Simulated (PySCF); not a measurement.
Species: (OMe)3Zr-S-SiH3, C₃H₁₂O₃SSiZr (singlet state).
Structure used (PBE0-D3(BJ)/def2-SVP), in Å, numbered top down from 1:
```
atom  x, y, z in Å
Zr1    0.1874    0.2346    0.3628
O2    -0.7667    0.5403   -1.2693
C3    -1.4316    0.7497   -2.4643
O4     1.4688   -1.1742    0.1526
C5     2.4099   -2.1852    0.0876
O6     1.0118    1.8217    1.0474
C7     1.6545    2.9741    1.4650
S8    -1.5100   -0.4536    2.0445
Si9   -2.7414   -1.6241    0.7546
H10   -2.5014    0.9528   -2.2831
H11   -1.0087    1.6131   -3.0070
H12   -1.3590   -0.1363   -3.1191
H13    2.5552   -2.5260   -0.9525
H14    2.0903   -3.0550    0.6883
H15    3.3865   -1.8457    0.4759
H16    2.7273    2.9471    1.2042
H17    1.5743    3.0887    2.5600
H18    1.2100    3.8697    0.9968
H19   -3.4394   -2.6691    1.5614
H20   -1.9324   -2.3168   -0.3001
H21   -3.7723   -0.7898    0.0645
```

Computed, not measured: TDDFT wB97X-D/def2-SVPD, vertical, gas phase, core orbitals frozen in the response, def2 core potentials past Kr (PySCF). Spin–orbit coupling is left out.

Computed states:

```tsv
state	E (eV)	f
S1	5.23	0.0009
S2	5.80	0.057
S3	6.08	0.033
S4	6.11	0.0034
S5	6.18	0.0094
S6	6.37	0.0037
S7	6.51	0.0021
S8	6.67	0.0011
S9	6.71	0.011
S10	6.81	0.0073
```

Each state is given a Gaussian of 0.4 eV full width at half maximum, with ε(max) = 2.175×10⁸ f / Δν̃ (Δν̃ the width in cm⁻¹). The width is an assumption, not a result. The curve ends short of the highest state used, and states not computed would add to its high-energy end.

(1) What does the envelope look like, and where are its maxima?

(2) Coming from long wavelengths, where does ε first pass 100 L mol⁻¹ cm⁻¹?

(3) On this curve, what absorbance would a 10⁻⁴ mol/L sample give at 254 nm over a 1 cm path?

Answers

(1) 
(λ (nm), ε (L mol⁻¹ cm⁻¹)): (199.7, 2911), (201.6, 3483), (203.6, 3971), (205.5, 4321), (207.5, 4591), (209.4, 4752), (211.4, 4775), (213.3, 4594), (215.3, 4159), (217.2, 3547), (219.2, 2788), (221.1, 2067), (223.1, 1403), (225.1, 890), (227.0, 549), (229.0, 321), (230.9, 196), (232.9, 126), (234.8, 94), (236.8, 77), (238.7, 67), (240.7, 59), (242.6, 50), (244.6, 41), (246.5, 32), (248.5, 24), (250.5, 17), (252.4, 11), (254.4, 7), (256.3, 5), (258.3, 3), (260.2, 2), (262.2, 1), (264.1, 0), (266.1, 0), (268.0, 0)

Maxima: 211 nm (5.89 eV), ε about 4800, made up of S2 (72%) and S3 (23%) (ε in L mol⁻¹ cm⁻¹; maxima over ε = 5, shares over 10%).

(2) At about 234 nm (5.29 eV), 0.07 eV above S1.

(3) 254 nm is 4.881 eV, where ε is about 7.9 L mol⁻¹ cm⁻¹, so A = ε c l ≈ 0.00079 (Beer–Lambert, with the gas-phase spectrum and the assumed width).

Hardware: Intel Xeon 6975P-C, one thread, shared host with 192 logical CPUs at a one-minute load of 38. Cost: 2.1 min wall (grids of density and orbitals included), 1.7 GiB resident at most.
